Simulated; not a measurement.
## Reading a saddle point

A first-order saddle point of CH₅InOS, singlet, PBE0-D4/def2-TZVP, with one imaginary mode of 1160i cm⁻¹:

```xyz
9
angstrom
In -0.4591 -0.4826 0.0606
O -0.0476 0.2549 -1.9204
S -1.6277 -1.9310 -1.2801
H -0.7963 -0.8362 -2.0938
C 0.4137 0.5410 1.6919
H 0.8114 0.2891 -2.3507
H -0.0288 0.2129 2.6308
H 0.2489 1.6100 1.5575
H 1.4855 0.3417 1.7042
```

Basis: def2-TZVPP and def2-QZVPP; cores frozen in the correlated methods. Filled d shells of the heavier atoms are correlated. Core potentials replace the inner electrons of the atoms past krypton. The def2 sets are not built for correlating such inner shells, so the correlated values are less sure here. Extrapolation: Hartree–Fock as exp(−7.88 √X), correlation as X^−2.97.

(1) Which contacts change along the imaginary mode, and what lies on either side? (A judgement: the text doesn't fix the answer.)

(2) Which side is lower, and how far does the saddle lie above each? (Judge from chemistry; the value comes from the calculation.)

T1 diagnostic: at most 0.016.

Results:

(1) The calculation gives: The step is CH₅InOS ([CH3][In]([OH])[SH]) → CH₃InS ([CH3][In][S]) + H₂O (still joined by a long In–O bond), with the molecules in contact on both sides. Shortening one way: O2–H4; lengthening the same way: In1–O2, S3–H4.
```csv
pair,one side (Å),saddle (Å),other side (Å)
O2–H4,3.06,1.33,0.98
In1–O2,1.99,2.15,2.52
S3–H4,1.34,1.60,2.50
```

(2) The calculation gives: The side with In1–O2, S3–H4 short is lower by 8.34 kcal/mol; the saddle lies 21.78 kcal/mol above it and 13.44 kcal/mol above the other (CCSD(T) at an estimated basis limit (MP2 extrapolated from triple and quadruple zeta, plus CCSD(T) − MP2 in triple zeta); electronic energies).

Labels in which every atom is bracketed show which atoms are joined, not bond orders.

For scale, one of the runs: CCSD(T)/def2-TZVPP, 224 basis functions, launched by `dft run in.yaml --threads 4 --pin off --events-out ev --progress --plain --max-ram 9574MiB`. Hardware: 4 CPU threads of an Arm Neoverse V1, shared host. Wall time 2.5 min; peak host memory 3.9 GiB.
